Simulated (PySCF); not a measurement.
Intended: thiophene (C4H4S), singlet, at a GFN2-xTB geometry, B3LYP/def2-SV(P) (PySCF).

PySCF was given this input:
```python
from pyscf import gto, scf, dft

mol = gto.M(
    atom='''
S     0.008638   -0.007341    1.192886
C     0.002988    1.225833   -0.005095
C    -0.003171   -1.225678   -0.020136
C    -0.007387    0.715073   -1.261196
C    -0.010941   -0.699498   -1.269875
H     0.007731    2.253480    0.299008
H    -0.003601   -2.256990    0.271334
H    -0.012358    1.318248   -2.151350
H    -0.018915   -1.291672   -2.167363
''',
    basis='def2-sv(p)',
    charge=0,
    spin=0,
    verbose=4,
)

mf = dft.RKS(mol)
mf.xc = 'b3lyp'
mf.disp = 'd3-bj'
mf.kernel()
mf.analyze()
```

The log (banner, timings and long lists left out):

```
number of shells = 40
number of NR pGTOs = 148
number of NR cGTOs = 82
basis = def2-sv(p)
ecp = {}

******** <class 'pyscf.dft.rks.RKS'> ********
method = RKS
initial guess = minao
damping factor = 0
level_shift factor = 0
DIIS = <class 'pyscf.scf.diis.CDIIS'>
diis_start_cycle = 1
diis_space = 8
diis_damp = 0
SCF conv_tol = 1e-09
SCF conv_tol_grad = None
SCF max_cycles = 50
direct_scf = True
direct_scf_tol = 1e-13
XC library pyscf.dft.libxc version 7.1.2
    S. Lehtola, C. Steigemann, M. J. T. Oliveira, and M. A. L. Marques,  SoftwareX 7, 1–5 (2018)
XC functionals = b3lyp
    P. J. Stephens, F. J. Devlin, C. F. Chabalowski, and M. J. Frisch,  J. Phys. Chem. 98, 11623 (1994)
radial grids:
    Treutler-Ahlrichs [JCP 102, 346 (1995); DOI:10.1063/1.469408] (M4) radial grids

becke partition: Becke, JCP 88, 2547 (1988); DOI:10.1063/1.454033
pruning grids: <function nwchem_prune>
grids dens level: 3
symmetrized grids: False
atomic radii adjust function: <function treutler_atomic_radii_adjust>
small_rho_cutoff = 0
Set gradient conv threshold to 3.16228e-05
Initial guess from minao.
tot grids = 114584
Traceback (most recent call last):
  File "input.py", line 24, in <module>
  File "<string>", line 2, in kernel
  File "site-packages/pyscf/scf/hf.py", line 2099, in scf
  File "site-packages/pyscf/scf/hf.py", line 133, in kernel
  File "site-packages/pyscf/scf/hf.py", line 311, in energy_tot
  File "site-packages/pyscf/scf/dispersion.py", line 256, in check_disp
ValueError: Unknown dispersion version d3-bj.
```

Q: What went wrong, and how is it mended?

A: The dispersion key is misspelt. The program stops before any SCF cycle: `ValueError: Unknown dispersion version d3-bj.`. Mend: drop it, as the mended run does, or spell it d3bj.
```diff
 mf.xc = 'b3lyp'
-mf.disp = 'd3-bj'
 mf.kernel()
```
The mended run converges to -552.77434 Eh.
